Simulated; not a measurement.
Results of a calculation; reference values are marked as such.
Species: the neodymium ion Nd30+. Configuration: [Ar] 3d10 4s2 (the NIST ground configuration). Code: a radial shooting solver on a logarithmic mesh with Libxc functionals. Model: scalar-relativistic Kohn-Sham, r2SCAN, spin-polarised, spherical densities, finite nucleus; meta-GGA in the generalised Kohn-Sham scheme; Fermi nuclear charge, rms radius 4.9123 fm.

X-ray form factor f0, the Fourier transform of the density (f0(0) = 30):

| sin(theta)/lambda (1/angstrom) | f0 (electrons) |
|---|---|
| 0.05 | 29.963 |
| 0.1 | 29.854 |
| 0.15 | 29.672 |
| 0.2 | 29.422 |
| 0.25 | 29.107 |
| 0.3 | 28.731 |
| 0.4 | 27.815 |
| 0.5 | 26.719 |
| 0.6 | 25.492 |
| 0.8 | 22.824 |
| 1 | 20.116 |
| 1.25 | 16.951 |
| 1.5 | 14.177 |
| 2 | 9.936 |

The calculation behind this took 0.14 s on one thread (processor not recorded).
